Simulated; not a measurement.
```yaml
crystal:
  periodic: [false, false, false]
  atoms:
    - {symbol: Eu, position_ang: [0.136350, 0.916662, 1.188182]}
    - {symbol: S, position_ang: [2.625003, -0.024963, 0.635882]}
    - {symbol: C, position_ang: [1.831768, -0.578474, -0.905842]}
    - {symbol: H, position_ang: [0.723471, -0.678539, -0.831250]}
    - {symbol: H, position_ang: [2.208210, -1.571313, -1.188755]}
    - {symbol: H, position_ang: [2.050376, 0.124703, -1.722679]}
    - {symbol: S, position_ang: [-0.267776, 3.259881, -0.063311]}
    - {symbol: C, position_ang: [-1.555544, 2.358886, -0.984809]}
    - {symbol: H, position_ang: [-1.596813, 1.265437, -0.776010]}
    - {symbol: H, position_ang: [-1.395630, 2.475669, -2.066539]}
    - {symbol: H, position_ang: [-2.551773, 2.756575, -0.737827]}
    - {symbol: S, position_ang: [-1.665125, -1.062284, 0.849839]}
    - {symbol: C, position_ang: [-0.361278, -2.127754, 1.538987]}
    - {symbol: H, position_ang: [0.638456, -1.630508, 1.621527]}
    - {symbol: H, position_ang: [-0.191716, -3.002918, 0.895491]}
    - {symbol: H, position_ang: [-0.627989, -2.481060, 2.547103]}
basis:
  gaussian: {orbitals: def2-mTZVPP}
magnetization: {spin_polarized: false, initial_magnetization: 6}
hamiltonian: {xc: {name: B97}}
scf: {lower_state_search: full}
```

```sh
$ dft run in.yaml --threads 4 --pin off --events-out ev --progress --plain --max-ram 6963MiB
```

Shortened log:

```
Functional definition: B97
basis functions trapped inside cores are left out: 1
2374 factors; integrals over basis functions are off by at most 1.2e-3 eV
mean field evaluation 1: about -55072.7584 eV, gradient 9.7e1 eV
mean field evaluation 2: about -55073.0164 eV, gradient 9.7e1 eV
mean field evaluation 4: about -54353.8439 eV, gradient 8.4e2 eV
mean field evaluation 8: about -55092.8715 eV, gradient 1.7e0 eV
mean field evaluation 16: about -55093.1491 eV, gradient 6.0e-1 eV
mean field evaluation 32: about -55093.2237 eV, gradient 2.4e-5 eV
mean field evaluation 64: about -55093.2130 eV, gradient 1.5e0 eV
mean field evaluation 96: about -55027.7915 eV, gradient 1.9e2 eV
mean field evaluation 128: about -54865.7188 eV, gradient 2.0e2 eV
mean field evaluation 160: about -54860.8643 eV, gradient 1.9e2 eV
mean field evaluation 192: about -54882.7703 eV, gradient 1.3e2 eV
mean field evaluation 224: about -54860.7423 eV, gradient 1.9e2 eV
mean field evaluation 256: about -54873.8156 eV, gradient 1.4e2 eV
mean field evaluation 288: about -54867.4045 eV, gradient 1.8e2 eV
mean field evaluation 320: about -54854.3628 eV, gradient 1.6e2 eV
mean field evaluation 352: about -54868.6433 eV, gradient 1.4e2 eV
mean field evaluation 384: about -54883.8836 eV, gradient 1.4e2 eV
mean field evaluation 416: about -54875.5464 eV, gradient 1.6e2 eV
mean field evaluation 448: about -54876.4235 eV, gradient 1.5e2 eV
mean field evaluation 480: about -54874.3842 eV, gradient 1.7e2 eV
mean field evaluation 512: about -54898.0893 eV, gradient 1.5e2 eV
mean field evaluation 544: about -54864.0772 eV, gradient 1.8e2 eV
mean field evaluation 576: about -54862.6528 eV, gradient 2.0e2 eV
mean field evaluation 608: about -54861.6350 eV, gradient 2.0e2 eV
mean field evaluation 640: about -54851.5541 eV, gradient 2.0e2 eV
mean field evaluation 672: about -54852.0113 eV, gradient 1.8e2 eV
mean field evaluation 704: about -54871.6390 eV, gradient 1.6e2 eV
mean field evaluation 736: about -54879.6995 eV, gradient 1.4e2 eV
mean field evaluation 768: about -54876.8417 eV, gradient 1.4e2 eV
mean field evaluation 800: about -54871.7411 eV, gradient 1.6e2 eV
mean field evaluation 832: about -54878.6381 eV, gradient 1.5e2 eV
mean field evaluation 864: about -54875.2994 eV, gradient 1.6e2 eV
mean field evaluation 896: about -54899.6257 eV, gradient 1.5e2 eV
mean field evaluation 928: about -54826.4671 eV, gradient 2.0e2 eV
mean field evaluation 960: about -54839.7080 eV, gradient 1.9e2 eV
mean field evaluation 992: about -54852.6480 eV, gradient 2.0e2 eV
mean field evaluation 1024: about -54853.2924 eV, gradient 2.0e2 eV
mean field evaluation 1056: about -54846.1825 eV, gradient 2.0e2 eV
mean field evaluation 1088: about -54853.2162 eV, gradient 1.9e2 eV
mean field evaluation 1120: about -54872.5460 eV, gradient 1.8e2 eV
mean field evaluation 1152: about -54852.2069 eV, gradient 1.9e2 eV
mean field evaluation 1184: about -54836.7283 eV, gradient 2.1e2 eV
mean field evaluation 1216: about -54871.7332 eV, gradient 1.9e2 eV
mean field evaluation 1248: about -54843.1860 eV, gradient 1.6e2 eV
mean field evaluation 1280: about -54872.1628 eV, gradient 1.4e2 eV
mean field evaluation 1312: about -54868.3071 eV, gradient 1.4e2 eV
mean field evaluation 1344: about -53343.6264 eV, gradient 6.6e2 eV
mean field evaluation 1376: about -55089.3326 eV, gradient 1.5e1 eV
mean field evaluation 1408: about -55093.0897 eV, gradient 8.1e-1 eV
mean field evaluation 1440: about -53478.8268 eV, gradient 6.3e2 eV
mean field evaluation 1472: about -55092.5669 eV, gradient 1.8e1 eV
mean field evaluation 1504: about -55093.0897 eV, gradient 1.1e-1 eV
mean field -55093.22374604 eV, -2024.6386291386 hartree, gradient 2.2e-6 eV, S^2 12.000000; 14 other end points of the search recorded, 0 dependent functions left out
reference -55093.22379275 eV, -2024.6386308553 hartree; 58, 52 occupied and 193, 199 virtual orbitals, 2374 factors
Total energy: -55093.22379275 eV, -2024.6386308553 hartree
```

It took 13 min on 4 threads of Arm Neoverse V2 on a shared host, peak host memory 2 GiB.

In the def2 sets Eu takes a core potential; there is no spin–orbit coupling. With an open 4f shell the SCF may have ended on a state above the lowest.

With spin_polarized false and unpaired electrons the run is restricted open-shell.
